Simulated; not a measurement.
ClH4NOSi, SMILES `N[SiH](O)Cl`. Charge 0, multiplicity 1.

```xyz
8

N    -0.403   -1.087   -0.335
Si   -0.153    0.539    0.092
O     1.074    0.686    1.158
Cl    0.232    1.487   -1.693
H    -0.725   -1.333   -1.256
H    -0.648   -1.779    0.354
H    -1.269    1.251    0.742
H     1.892    0.235    0.938
```

Task: What are the harmonic wavenumbers in cm⁻¹ at PBE0-D4/def2-TZVP (finite differences of forces, unscaled)? (An estimate is asked.)

Result: Computed: 183, 216, 262, 327, 338, 405, 530, 752, 806, 837, 891, 917, 962, 1573, 2273, 3613, 3712, 3905.

Task: Is this a minimum?

Result: Yes, all 18 modes are real.

Task: Give the ideal-gas thermochemistry at 298.15 K and 1 bar (rigid rotor, harmonic oscillator; point group C1, symmetry number 1).

Result: Zero-point energy 134.6 kJ/mol; H(298) − E = 153.0 kJ/mol; entropy 321.4 J/(mol·K), of which translation 166.0, rotation 109.5, vibration 46.0; G(298) − E = 57.2 kJ/mol.

Wall-clock times of runs on this molecule (8 atoms): PBE0-D4/def2-TZVP relaxation, 37 s; PBE0-D4/def2-TZVP vibrational analysis, 2.2 min. They ran on 2 threads (processor not recorded). The program was a development build.
